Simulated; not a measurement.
Results of a calculation; reference values are marked as such.
Hs3+, 105 electrons, occupied as [Rn] 5f14 6d4 7s1.

Level of theory: Dirac Kohn-Sham, PBEsol, spin-unpolarised, spherical densities, finite nucleus; open shells fill j = l - 1/2 first; Fermi nuclear charge, rms radius 5.97 fm (estimated from 0.836 A^(1/3) + 0.57 fm) (a radial shooting solver on a logarithmic mesh with Libxc functionals).

Energy parts (eV):
| part | energy |
|---|---|
| total | -1165996.94 |
| kinetic | 1600561.10 |
| electron-nucleus | -3167184.19 |
| Hartree | 418094.83 |
| exchange-correlation | -17468.69 |

Orbitals (lengths in bohr, moments of r in powers of bohr; <r^-3> diverges for s and p1/2; r(90%) holds 90 % of the orbital's charge):
[
 {"orbital": "1s1/2", "occ.": "2", "eigenvalue (eV)": "-173451.0", "r(90%)": "0.0199", "<r^-3>": "-"},
 {"orbital": "2s1/2", "occ.": "2", "eigenvalue (eV)": "-34642.89", "r(90%)": "0.0695", "<r^-3>": "-"},
 {"orbital": "2p1/2", "occ.": "2", "eigenvalue (eV)": "-33697.11", "r(90%)": "0.0590", "<r^-3>": "-"},
 {"orbital": "2p3/2", "occ.": "4", "eigenvalue (eV)": "-24869.80", "r(90%)": "0.0759", "<r^-3>": "64330"},
 {"orbital": "3s1/2", "occ.": "2", "eigenvalue (eV)": "-9201.107", "r(90%)": "0.169", "<r^-3>": "-"},
 {"orbital": "3p1/2", "occ.": "2", "eigenvalue (eV)": "-8743.355", "r(90%)": "0.161", "<r^-3>": "-"},
 {"orbital": "3p3/2", "occ.": "4", "eigenvalue (eV)": "-6627.337", "r(90%)": "0.193", "<r^-3>": "17170"},
 {"orbital": "3d3/2", "occ.": "4", "eigenvalue (eV)": "-5907.849", "r(90%)": "0.171", "<r^-3>": "3104"},
 {"orbital": "3d5/2", "occ.": "6", "eigenvalue (eV)": "-5529.641", "r(90%)": "0.179", "<r^-3>": "2132"},
 {"orbital": "4s1/2", "occ.": "2", "eigenvalue (eV)": "-2588.191", "r(90%)": "0.351", "<r^-3>": "-"},
 {"orbital": "4p1/2", "occ.": "2", "eigenvalue (eV)": "-2367.205", "r(90%)": "0.349", "<r^-3>": "-"},
 {"orbital": "4p3/2", "occ.": "4", "eigenvalue (eV)": "-1773.378", "r(90%)": "0.407", "<r^-3>": "4941"},
 {"orbital": "4d3/2", "occ.": "4", "eigenvalue (eV)": "-1427.600", "r(90%)": "0.405", "<r^-3>": "867.5"},
 {"orbital": "4d5/2", "occ.": "6", "eigenvalue (eV)": "-1328.013", "r(90%)": "0.421", "<r^-3>": "575.5"},
 {"orbital": "4f5/2", "occ.": "6", "eigenvalue (eV)": "-873.0175", "r(90%)": "0.405", "<r^-3>": "154.5"},
 {"orbital": "4f7/2", "occ.": "8", "eigenvalue (eV)": "-844.1823", "r(90%)": "0.412", "<r^-3>": "140.9"},
 {"orbital": "5s1/2", "occ.": "2", "eigenvalue (eV)": "-664.0467", "r(90%)": "0.687", "<r^-3>": "-"},
 {"orbital": "5p1/2", "occ.": "2", "eigenvalue (eV)": "-567.5414", "r(90%)": "0.707", "<r^-3>": "-"},
 {"orbital": "5p3/2", "occ.": "4", "eigenvalue (eV)": "-402.6389", "r(90%)": "0.826", "<r^-3>": "1363"},
 {"orbital": "5d3/2", "occ.": "4", "eigenvalue (eV)": "-261.7792", "r(90%)": "0.899", "<r^-3>": "212.4"},
 {"orbital": "5d5/2", "occ.": "6", "eigenvalue (eV)": "-237.9836", "r(90%)": "0.938", "<r^-3>": "137.7"},
 {"orbital": "5f5/2", "occ.": "6", "eigenvalue (eV)": "-75.5864", "r(90%)": "1.21", "<r^-3>": "25.11"},
 {"orbital": "5f7/2", "occ.": "8", "eigenvalue (eV)": "-71.0853", "r(90%)": "1.24", "<r^-3>": "22.37"},
 {"orbital": "6s1/2", "occ.": "2", "eigenvalue (eV)": "-134.5813", "r(90%)": "1.45", "<r^-3>": "-"},
 {"orbital": "6p1/2", "occ.": "2", "eigenvalue (eV)": "-102.0479", "r(90%)": "1.58", "<r^-3>": "-"},
 {"orbital": "6p3/2", "occ.": "4", "eigenvalue (eV)": "-71.1612", "r(90%)": "1.93", "<r^-3>": "238.4"},
 {"orbital": "6d3/2", "occ.": "4", "eigenvalue (eV)": "-34.9755", "r(90%)": "2.61", "<r^-3>": "22.75"},
 {"orbital": "6d5/2", "occ.": "0", "eigenvalue (eV)": "-32.5042", "r(90%)": "2.75", "<r^-3>": "14.09"},
 {"orbital": "7s1/2", "occ.": "1", "eigenvalue (eV)": "-33.0481", "r(90%)": "3.38", "<r^-3>": "-"}
]

The highest occupied level is 7s1/2 at -33.048 eV. The electron density at the nucleus is 2.456e+07 e/bohr^3. Summed over all electrons, <r^2> = 54.58 bohr^2, which gives a Langevin (diamagnetic) susceptibility term of -43.2 x 10^-6 cm^3/mol.

Cost: the calculation behind this took 0.27 s of wall time on one thread (processor not recorded).
